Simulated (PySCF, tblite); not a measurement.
Isomers of C4H12BP. Computed with GFN2-xTB (tblite): harmonic, unscaled wavenumbers at the GFN2-xTB geometry, gas phase. Errors from tens to a few hundred cm⁻¹ against measured bands are possible. Modes of hydrogen on boron and phosphorus can be 10 to 20 % off. One conformer each.

Electronic energies: PBE0-D3(BJ)/def2-SVP at its own geometries (PySCF, gas phase).

| SMILES | electronic energy, lowest = 0 (kJ/mol) |
| --- | --- |
| [BH3-][P@@H+](C)CC=C | 102.2 |
| CCCB(C)P | 0.0 |
| CC(C)(C)BP | 52.6 |

Problem. How do GFN2-xTB zero-point energies change the relative energies?

Solution. 
```json
{"SMILES": "CCCB(C)P", "ZPE (kJ/mol)": "394.6", "of it from modes above 1550 cm⁻¹": "207.1", "electronic (kJ/mol)": "0.0", "with ZPE, lowest = 0 (kJ/mol)": "0.0", "lowest mode (cm⁻¹)": "32", "rings": "0"}
{"SMILES": "CC(C)(C)BP", "ZPE (kJ/mol)": "394.0", "of it from modes above 1550 cm⁻¹": "206.6", "electronic (kJ/mol)": "52.6", "with ZPE, lowest = 0 (kJ/mol)": "52.0", "lowest mode (cm⁻¹)": "45", "rings": "0"}
{"SMILES": "[BH3-][P@@H+](C)CC=C", "ZPE (kJ/mol)": "379.9", "of it from modes above 1550 cm⁻¹": "212.1", "electronic (kJ/mol)": "102.2", "with ZPE, lowest = 0 (kJ/mol)": "87.5", "lowest mode (cm⁻¹)": "45", "rings": "0"}
```

The zero-point energies span 14.7 kJ/mol, from `[BH3-][P@@H+](C)CC=C` to `CCCB(C)P`. The order is unchanged.

Problem. And how do the electronic energies of GFN2-xTB itself compare?

Solution. `CCCB(C)P` 9.4; `CC(C)(C)BP` 0.0; `[BH3-][P@@H+](C)CC=C` 32.6 kJ/mol, lowest = 0. Against the energies above, taken from the same isomer `CCCB(C)P`, the largest difference is 79.0 kJ/mol. The two levels were optimised apart and needn't hold the same conformer.

Problem. What do entropy and thermal enthalpy add at 298.15 K and 1 bar (rigid rotor, harmonic oscillator, one conformer each)?

Solution. 
```json
{"SMILES": "CCCB(C)P", "point group": "C1", "symmetry number": "1", "S (J/(mol K))": "406.5", "H − H(0) (kJ/mol)": "28.13", "ZPE + H − H(0) − TS (kJ/mol)": "301.5"}
{"SMILES": "CC(C)(C)BP", "point group": "C1", "symmetry number": "1", "S (J/(mol K))": "382.9", "H − H(0) (kJ/mol)": "26.63", "ZPE + H − H(0) − TS (kJ/mol)": "306.5"}
{"SMILES": "[BH3-][P@@H+](C)CC=C", "point group": "C1", "symmetry number": "1", "S (J/(mol K))": "399.7", "H − H(0) (kJ/mol)": "27.95", "ZPE + H − H(0) − TS (kJ/mol)": "288.7"}
```

Wall time of the runs with 18 atoms in the input: PBE0-D3(BJ)/def2-SVP geometry optimisation in PySCF (3 runs), 50 s to 2.8 min each. They ran on one thread of Arm Neoverse N1 or Arm Neoverse V1. The hosts were shared with other jobs.
